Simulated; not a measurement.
Reaction (substitution at a C–O bond): `OC[SiH](O)F` + H₂S → `O[SiH](F)CS` + H₂O

Computed with an electronic-structure code on PBE0-D4/def2-TZVP structures; ΔE is electronic, products minus reactants. CCSD(T)/CBS adds triple-zeta CCSD(T) − MP2 to the extrapolated MP2 energy (def2 sets, frozen cores). This one scheme is used for every species. Functionals use def2-TZVPP. B3LYP here is the variant with VWN-RPA as its local correlation; programs differ in this. Each species was taken in one conformer, which may not be the lowest.

```
             level  ΔE (kJ/mol)  difference from CCSD(T)/CBS
            PBE-D4        -53.0                          6.5
          B3LYP-D4        -49.8                          9.7
           ωB97X-V        -48.2                         11.3
            B2PLYP        -49.6                          9.9
               PBE        -49.1                         10.4
    MP2/def2-TZVPP        -62.0                         -2.5
CCSD(T)/def2-TZVPP        -53.1                          6.4
SCS-MP2/def2-QZVPP        -58.7                          0.8
      HF/CBS(def2)        -41.6                         17.9
    CCSD/CBS(def2)        -57.2                          2.3
       CCSD(T)/CBS        -59.5                            0
```

Largest T1 diagnostic among the species: 0.011.

In def2-TZVPP, CCSD(T) changes the Hartree–Fock value by −12.3 kJ/mol (the triples alone add −2.3 kJ/mol) and MP2 changes it by −21.2 kJ/mol. The D4 term adds −6.4 kJ/mol with B3LYP and −3.4 kJ/mol with PBE0; it sums over pairs of atoms, weighted by their polarisabilities, and B3LYP, whose exchange is more repulsive, gets the larger term.

CCSD(T)/CBS has its own doubt, a few kJ/mol and more with outer-core shells, so smaller differences from it don't rank the levels.

Wall-clock times of runs on species here (3 to 10 atoms): PBE-D4/def2-TZVPP single point (4 runs), 0.2 to 2.3 s each on 2 to 4 threads; PBE0-D4/def2-TZVP vibrational analysis (3 runs), 0.8 to 91 s each on 2 to 4 threads; CCSD(T)/def2-QZVPP single point (2 runs), 1.4 to 8 s each on 2 threads; CCSD(T)/def2-TZVPP single point (4 runs), 0.3 s to 2.6 min each on 2 to 4 threads. They ran on Arm Neoverse V1 or Arm Neoverse V2 (where recorded). Some hosts were shared with other jobs. The program was a development build.
